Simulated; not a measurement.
Values are calculated unless marked as measured or tabulated.
Polarisability of the thorium ion Th3+, [Rn] 5f1, at imaginary frequency. Code: a radial shooting solver on a logarithmic mesh with Libxc functionals. Model: scalar-relativistic Kohn-Sham, LDA (Slater exchange, VWN5 correlation), spin-polarised, spherical densities, finite nucleus; open shells are filled with parallel spins first (spin-orbit coupling, left out, can overturn this in heavy ions); Fermi nuclear charge, rms radius 5.7848 fm. Response by self-consistent Sternheimer equations with the Hartree and adiabatic LDA kernel, the relativistic mass of each level held fixed and spin-orbit coupling left out.

w (hartree)  alpha1(iw) (bohr^3)
0.00266                    13.74
0.0143                     13.49
0.0360                     12.49
0.0697                     11.11
0.118                      10.14
0.186                      9.532
0.280                      8.975
0.413                      8.221
0.605                      7.093
0.892                      5.557
1.35                       3.832
2.12                       2.290
3.59                       1.159
6.94                      0.4453
17.5                      0.1039

Static values: alpha1 = 13.75 bohr^3 (2.037 angstrom^3; uncoupled 28.32). C6 = 82.85, triple-dipole C9 = 625.9 atomic units. One-pole (London) frequency 4 C6 / (3 alpha1^2) = 0.584 hartree, against 0.852 for minus the highest occupied eigenvalue.

Run time: the run behind this took 1.8 s of wall time on one thread (processor not recorded).
